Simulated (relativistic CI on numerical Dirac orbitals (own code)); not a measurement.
# One change at a time: Ds LXV

Base calculation: Dirac-Coulomb-Breit CI, orbitals from a KLI potential per configuration, model QED, unscaled Slater integrals.

Configuration list (outside the closed core [Ar] 3d10): 4s²4p⁶4d¹⁰, 4s²4p⁶4d⁹4f, 4s²4p⁵4d¹⁰4f, 4s4p⁶4d¹⁰4f, 4s²4p⁶4d⁹5s, 4s²4p⁶4d⁹5p, 4s²4p⁶4d⁹5d, 4s²4p⁵4d¹⁰5s, 4p⁶4d¹⁰4f², 4p⁶4d⁹4f³, 4p⁵4d¹⁰4f³, 4p⁶4d⁹4f²5s, 4p⁶4d⁹4f²5p, 4p⁶4d⁹4f²5d. Double excitations out of closed p, d and f shells are left out; levels of such configurations are missing from the list, as are those of other unlisted configurations, and high levels can miss mixing partners. These lack a partner that the ground configuration has and come out too high: 4s²4p⁵4d¹⁰5s.

Variants: (1) valence Slater integrals scaled by 0.9; (2) non-relativistic limit; (3) only the first 3 configurations. Shifts of the energy above 4s²4p⁶4d¹⁰ ¹S0, in eV, for the lowest level and the first level of each name with at least 55 % of one term (blank where a level changes its place among those of its configuration and J or its character, or is not in the variant):

```tsv
Level	Base	Δ(1)	Δ(2)	Δ(3)
4s²4p⁶4d¹⁰ ¹S0	0.00	0.00	0.00	0.00
4s²4p⁶4d⁹4f ³P°0	366.39	+1.84	-7.69	-0.13
4s²4p⁶4d⁹4f ³P°1	373.22	+1.27	-14.52	-0.14
4s²4p⁶4d⁹4f ³H°6	417.83	+0.79	-49.52	-0.14
4s²4p⁶4d⁹4f ³F°4	427.12	-0.08	-51.95	-0.07
4s²4p⁶4d⁹4f ³G°5	430.14	-0.40		-0.14
4s²4p⁶4d⁹4f ³H°4	513.13	+0.65		-0.14
4s²4p⁶4d⁹4f ³G°3	526.39	-0.64	-145.00	-0.13
4s²4p⁶4d⁹4f ¹P°1	567.28	-6.09	-114.80	-0.05
4s²4p⁵4d¹⁰4f ³D1	861.93	+1.10	-173.20	-0.13
4s²4p⁵4d¹⁰4f ³G5	908.90	+0.51	-215.71	-0.12
4s²4p⁵4d¹⁰4f ³F4	920.56	-0.62		-0.13
4s²4p⁵4d¹⁰4f ¹D2	921.94	-0.86		-0.13
4s²4p⁶4d⁹5s ³D3	1191.14	+0.11	+446.55
```

At this charge energies of transitions that change n are usually good to better than 1 %, and those within a shell (Δn = 0) to a few per cent.

Ionisation energy from the two ground configurations alone: base 4590.46 eV. The NIST ASD value (theoretical) is 4590 eV.

LS names give the leading component of a level, which can be under half, so a name can repeat, a term be missing and a line seem to break the LS rules.

Timing: 4 timed runs behind this needed 0.27 to 3.5 s of wall time each, on one thread of Arm Neoverse N1. The hosts were shared, so the times are rough.
